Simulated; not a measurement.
Reactions of C$_{2}$H$_{9}$NSi (`CCN[SiH3]`).

Gas-phase electronic energies from the program, PBE0-D4/def2-TZVP geometries. CCSD(T)/CBS adds triple-zeta CCSD(T) − MP2 to the extrapolated MP2 energy (def2 sets, frozen cores). This one scheme is used for every species. Functionals use def2-TZVPP. B3LYP here is the variant with VWN-RPA as its local correlation; programs differ in this. Elements past krypton have def2 core potentials. For Sn, Te, Zr outer-core shells are correlated without core-valence functions, which leaves a few kJ/mol of doubt a bond. Scalar relativity is left out up to krypton. One conformer a species, not always the lowest.

```json
{"reaction": "`CCN[SiH3]` + CH₃OH → `CCOC` + `N[SiH3]`", "PBE-D4 (kJ/mol)": "-6", "B3LYP-D4 (kJ/mol)": "-7", "B2PLYP (kJ/mol)": "-9", "CCSD(T)/CBS(def2) (kJ/mol)": "-5"}
{"reaction": "`CCN[SiH3]` + `C#CO` → `C#CO[SiH3]` + `CCN`", "PBE-D4 (kJ/mol)": "-38", "B3LYP-D4 (kJ/mol)": "-44", "B2PLYP (kJ/mol)": "-47", "CCSD(T)/CBS(def2) (kJ/mol)": "-45"}
{"reaction": "`CCN[SiH3]` + `C#[C][Zr]([OH])([OH])[F]` → `C#[C][Zr]([OH])([F])[O]C` + `CN[SiH3]`", "PBE-D4 (kJ/mol)": "48", "B3LYP-D4 (kJ/mol)": "45", "B2PLYP (kJ/mol)": "46", "CCSD(T)/CBS(def2) (kJ/mol)": "54"}
{"reaction": "`CCN[SiH3]` + H₂ → `CN[SiH3]` + CH₄", "PBE-D4 (kJ/mol)": "-58", "B3LYP-D4 (kJ/mol)": "-63", "B2PLYP (kJ/mol)": "-66", "CCSD(T)/CBS(def2) (kJ/mol)": "-59"}
{"reaction": "`CCN[SiH3]` + `[CH3][Zn][NH2]` → `C[CH2][Zn][NH2]` + `CN[SiH3]`", "PBE-D4 (kJ/mol)": "26", "B3LYP-D4 (kJ/mol)": "27", "B2PLYP (kJ/mol)": "27", "CCSD(T)/CBS(def2) (kJ/mol)": "29"}
{"reaction": "`CCN[SiH3]` + `[OH][AlH2]` → `[OH][AlH][CH2]N[SiH3]` + CH₄", "PBE-D4 (kJ/mol)": "-39", "B3LYP-D4 (kJ/mol)": "-32", "B2PLYP (kJ/mol)": "-27", "CCSD(T)/CBS(def2) (kJ/mol)": "-31"}
{"reaction": "`CCN[SiH3]` + `N=C=O` → `O=C=N[SiH3]` + `CCN`", "PBE-D4 (kJ/mol)": "-36", "B3LYP-D4 (kJ/mol)": "-41", "B2PLYP (kJ/mol)": "-44", "CCSD(T)/CBS(def2) (kJ/mol)": "-41"}
{"reaction": "`CCN[SiH3]` + `[OH][Sn][OH]` → `[OH][Sn][O][SiH3]` + `CCN`", "PBE-D4 (kJ/mol)": "-53", "B3LYP-D4 (kJ/mol)": "-62", "B2PLYP (kJ/mol)": "-62", "CCSD(T)/CBS(def2) (kJ/mol)": "-61"}
{"reaction": "`CCN[SiH3]` + `OB(O)[TeH]` → `CC[Te]B(O)O` + `N[SiH3]`", "PBE-D4 (kJ/mol)": "-39", "B3LYP-D4 (kJ/mol)": "-38", "B2PLYP (kJ/mol)": "-39", "CCSD(T)/CBS(def2) (kJ/mol)": "-47"}
{"reaction": "`CCN[SiH3]` + `O=C([SiH3])S` → `O=C([SiH3])S[SiH3]` + `CCN`", "PBE-D4 (kJ/mol)": "-21", "B3LYP-D4 (kJ/mol)": "-12", "B2PLYP (kJ/mol)": "-12", "CCSD(T)/CBS(def2) (kJ/mol)": "-17"}
```

Largest T1 diagnostic: 0.018, for `N=C=O`.

Wall-clock times of runs on species here (2 to 13 atoms): PBE-D4/def2-TZVPP single point (24 runs), 0.1 to 9.5 s each on 2 to 4 threads, plus one NVIDIA H100 GPU for 2 of the runs; B3LYP-D4/def2-TZVPP single point (24 runs), 0.1 to 15 s each on 2 to 4 threads, plus one NVIDIA H100 GPU for 2 of the runs; PBE0-D4/def2-TZVP relaxation (24 runs), 0.15 s to 1.7 min each on 2 to 4 threads, plus one NVIDIA H100 GPU for 2 of the runs; PBE0-D4/def2-TZVP vibrational analysis (21 runs), 0.15 s to 5.2 min each on 2 to 4 threads, plus one NVIDIA H100 GPU for one of the runs. They ran on various AMD EPYC and Arm Neoverse processors (where recorded). Some hosts and some GPUs were shared with other jobs. The program was a development build.
